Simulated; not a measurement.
Species: Cm+. Configuration: [Hg] 5f7 6p5.75 7s2 6d0.25 (fractional occupations, a model configuration).

Method: Dirac Kohn-Sham, LDA (Slater exchange, Perdew-Wang correlation), spin-unpolarised, spherical densities, finite nucleus; open shells fill j = l - 1/2 first; Fermi nuclear charge, rms radius 5.8153 fm; computed with a radial shooting solver on a logarithmic mesh with Libxc functionals.

Energy parts (eV):
| part | energy |
|---|---|
| total | -852362.38 |
| kinetic | 1067408.77 |
| electron-nucleus | -2221195.50 |
| Hartree | 315094.66 |
| exchange-correlation | -13670.31 |

Orbitals (lengths in bohr, moments of r in powers of bohr; <r^-3> diverges for s and p1/2; r(max) is where P^2 peaks):
1s1/2: occ. 2; eigenvalue (eV) -128276.9; r(max) 0.007518
2s1/2: occ. 2; eigenvalue (eV) -24364.52; r(max) 0.04549
2p1/2: occ. 2; eigenvalue (eV) -23566.44; r(max) 0.03202
2p3/2: occ. 4; eigenvalue (eV) -18832.32; <r^-3> 41270; r(max) 0.04149
3s1/2: occ. 2; eigenvalue (eV) -6242.484; r(max) 0.1287
3p1/2: occ. 2; eigenvalue (eV) -5870.553; r(max) 0.1187
3p3/2: occ. 4; eigenvalue (eV) -4767.765; <r^-3> 10430; r(max) 0.1374
3d3/2: occ. 4; eigenvalue (eV) -4173.318; <r^-3> 1865; r(max) 0.1052
3d5/2: occ. 6; eigenvalue (eV) -3954.907; <r^-3> 1398; r(max) 0.1101
4s1/2: occ. 2; eigenvalue (eV) -1637.139; r(max) 0.2857
4p1/2: occ. 2; eigenvalue (eV) -1465.894; r(max) 0.2810
4p3/2: occ. 4; eigenvalue (eV) -1171.947; <r^-3> 2816; r(max) 0.3169
4d3/2: occ. 4; eigenvalue (eV) -898.1612; <r^-3> 477.5; r(max) 0.3039
4d5/2: occ. 6; eigenvalue (eV) -844.8771; <r^-3> 347.7; r(max) 0.3140
4f5/2: occ. 6; eigenvalue (eV) -484.0016; <r^-3> 88.21; r(max) 0.2640
4f7/2: occ. 8; eigenvalue (eV) -469.6119; <r^-3> 82.07; r(max) 0.2684
5s1/2: occ. 2; eigenvalue (eV) -379.4238; r(max) 0.5863
5p1/2: occ. 2; eigenvalue (eV) -310.3295; r(max) 0.6001
5p3/2: occ. 4; eigenvalue (eV) -236.6801; <r^-3> 702.1; r(max) 0.6732
5d3/2: occ. 4; eigenvalue (eV) -134.9318; <r^-3> 100.4; r(max) 0.7192
5d5/2: occ. 6; eigenvalue (eV) -123.9459; <r^-3> 71.86; r(max) 0.7427
6s1/2: occ. 2; eigenvalue (eV) -63.9671; r(max) 1.234
6p1/2: occ. 2; eigenvalue (eV) -43.4016; r(max) 1.338
6p3/2: occ. 3.75; eigenvalue (eV) -31.3259; <r^-3> 108.8; r(max) 1.540
5f5/2: occ. 6; eigenvalue (eV) -15.6055; <r^-3> 9.082; r(max) 0.9124
5f7/2: occ. 1; eigenvalue (eV) -14.2026; <r^-3> 8.185; r(max) 0.9308
7s1/2: occ. 2; eigenvalue (eV) -10.8696; r(max) 3.052
6d3/2: occ. 0.25; eigenvalue (eV) -9.6178; <r^-3> 7.329; r(max) 2.093
6d5/2: occ. 0; eigenvalue (eV) -8.8460; <r^-3> 4.938; r(max) 2.204
7p1/2: occ. 0; eigenvalue (eV) -7.0464; r(max) 3.663
7p3/2: occ. 0; eigenvalue (eV) -5.7546; <r^-3> 12.26; r(max) 4.231
6f5/2: occ. 0; eigenvalue (eV) -1.1227; <r^-3> 0.03412; r(max) 8.279
6f7/2: occ. 0; eigenvalue (eV) -1.1174; <r^-3> 0.03497; r(max) 8.365

The highest occupied level is 6d3/2 at -9.618 eV. The electron density at the nucleus is 8.633e+06 e/bohr^3. The density falls to 0.001 e/bohr^3 at r = 4.81 bohr.

Run time: the run behind this took 0.31 s (wall time) on one thread (processor not recorded).
